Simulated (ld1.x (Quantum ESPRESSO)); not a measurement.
Results of a calculation; reference values are marked as such.
# Pseudopotentials across the periodic table

Generated with ld1.x 7.5 (TM, RRKJ, ultrasoft, PAW), atompaw 4.2 or ONCVPSP 4.0.1. The cutoff is in Ry: for ld1.x and atompaw files where the sum of valence levels is converged to 10 mRy in a Bessel basis, for ONCV files where the hardest occupied wave has 1 mHa per electron of residual kinetic energy. The error is the largest all-electron minus pseudo excitation energy over each file’s own four to seven test configurations (ionisations up to +4, promotions, holes and added fractions of an electron), all of which were solved. The labels leave out finer settings (local radius, basis sizes, second energies), which also bear on the numbers. Spin-polarised tests are not counted. The rows are a selection from randomly drawn settings: files with unsolved tests, undetermined cutoffs or missed reference levels are left out.

A true bound ghost makes a file unfit for plane-wave use even where its test errors are small: the radial tests pick states by their node count and pass the ghost by.

```csv
element,potential,cutoff (Ry),largest error (meV),bound ghosts
Li,"PAW, LDA (PZ), non-relativistic, rc 1.00/4.70 (sp), local smoothed, core correction no, reference 1s2 2s1 2p0",50,-163,none
Co,"TM, PBEsol, scalar-relativistic, rc 1.70/3.55/1.10/2.90 (spdf), local s, core correction yes, reference 3d7 4s2 4p0",180,-497,none
Rn,"ultrasoft, LDA (PZ), scalar-relativistic, rc 1.70/2.20 (sp), local smoothed, core correction no, reference 6s2 6p6",15,+60,d
```

Fill in the row for K: TM semilocal, PW91, scalar-relativistic, rc 2.70/3.35/4.20/4.15 (spdf), local s, core correction yes, reference 3d0.5 4s0.5 4p0.

cutoff 6 Ry, largest error -12 meV, bound ghosts: none.

Fill in the row for At: TM semilocal, PBE, scalar-relativistic, rc 1.60/2.15/2.15 (spd), local p, core correction yes, reference 6s1 6p6.

cutoff 30 Ry, largest error -213 meV, bound ghosts: none.

Fill in the row for Cd: TM, PBE, scalar-relativistic, rc 1.80/0.85/1.60 (spd), local s, core correction yes, reference 4p6 4d10 5s2 5p0.

cutoff 180 Ry, largest error -591 meV, bound ghosts: none.

Run times: 6 timed runs behind this took 1 to 2.9 s of wall time each (median 2.5 s), on one thread (processor not recorded).
